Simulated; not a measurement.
An input meant for W(C6H5NMe2)(CO)3 (C₁₁H₁₁NO₃W) (charge 0, triplet; atoms displaced at random, 0.15 Å in each coordinate).

```yaml
crystal:
  periodic: [false, false, false]
  atoms:
    - {symbol: W, position_ang: [-1.805496, -1.697811, -2.502337]}
    - {symbol: C, position_ang: [0.423581, 0.348833, 2.163620]}
    - {symbol: N, position_ang: [2.283012, 3.229550, 1.718432]}
    - {symbol: C, position_ang: [5.667198, 2.654575, 1.751624]}
    - {symbol: C, position_ang: [1.656843, 6.148781, 1.554261]}
    - {symbol: C, position_ang: [1.084530, -2.489301, 2.133063]}
    - {symbol: C, position_ang: [-0.964434, -4.515384, 2.077838]}
    - {symbol: C, position_ang: [-3.581630, -4.153601, 1.630712]}
    - {symbol: C, position_ang: [-4.691924, -1.403583, 1.880734]}
    - {symbol: C, position_ang: [-2.799157, 1.373486, 1.788599]}
    - {symbol: H, position_ang: [5.838112, 0.781229, 3.466438]}
    - {symbol: H, position_ang: [5.751001, 1.424772, -0.137610]}
    - {symbol: H, position_ang: [7.436346, 4.422611, 2.158364]}
    - {symbol: H, position_ang: [2.907164, 7.909358, 2.638336]}
    - {symbol: H, position_ang: [-0.411920, 6.747795, 2.988297]}
    - {symbol: H, position_ang: [0.921163, 6.058130, -0.708245]}
    - {symbol: H, position_ang: [3.743997, -2.818928, 2.500521]}
    - {symbol: H, position_ang: [-0.158868, -7.401765, 1.348546]}
    - {symbol: H, position_ang: [-4.805513, -6.164579, 1.383579]}
    - {symbol: H, position_ang: [-7.160397, -0.392456, 1.658021]}
    - {symbol: H, position_ang: [-4.060151, 2.873725, 2.123532]}
    - {symbol: C, position_ang: [1.184819, 0.136507, -4.682520]}
    - {symbol: O, position_ang: [2.441813, 2.229153, -5.597475]}
    - {symbol: C, position_ang: [-4.534584, -1.183752, -4.672730]}
    - {symbol: O, position_ang: [-6.782696, -0.086905, -6.650268]}
    - {symbol: C, position_ang: [-0.248780, -5.864273, -5.701413]}
    - {symbol: O, position_ang: [-0.248370, -6.815096, -6.353321]}
basis:
  gaussian: {orbitals: def2-mTZVPP}
magnetization: {spin_polarized: true, initial_magnetization: 2}
hamiltonian: {xc: {name: RPBE}, dispersion: d3bjatm}
scf: {lower_state_search: off}
```

```sh
$ dft run in.yaml --threads 2 --pin off --events-out ev --progress --plain --max-ram 22528MiB --backend cuda --devices 0, --max-vram 18GiB
```

It prints (some lines left out):

```
Functional definition: RPBE
3611 factors; their error is unknown
mean field evaluation 1: about -20626.4607 eV, gradient 1.6e2 eV
mean field evaluation 2: about -15111.7777 eV, gradient 6.2e2 eV
mean field evaluation 4: about -18850.2526 eV, gradient 3.9e2 eV
mean field evaluation 8: about -20907.0613 eV, gradient 4.0e1 eV
mean field evaluation 16: about -20939.1675 eV, gradient 2.9e0 eV
mean field evaluation 32: about -20940.1037 eV, gradient 4.9e-2 eV
mean field evaluation 64: about -20940.1056 eV, gradient 1.6e-1 eV
mean field -20940.10558400 eV, -769.5346864986 hartree, gradient 2.3e-6 eV, S^2 18.787814; 0 other end points of the search recorded, 0 dependent functions left out
reference -20940.10571447 eV, -769.5346912933 hartree; 62, 60 occupied and 334, 336 virtual orbitals, 3611 factors
Total energy: -20941.29837329 eV, -769.5785206967 hartree
Checks for a lower state left out: stability, starts, cluster_reference, orbital_swaps, neighbouring_geometries, increment
```

(1) Something in this input is off. What?

## Answers

(1) The geometry is stretched to more than twice its size. Self-consistency was reached. The result belongs to that input, not to the species as meant. The charge 0 triplet is spin-contaminated (final ⟨S²⟩ up to 18.79, 2.00 for a pure state).

The run behind this (27 atoms in its input) took 60 s of wall time on one NVIDIA H100 GPU, with 2 threads of AMD EPYC 7R13. The host and GPU were shared with other jobs. The program was a development build.
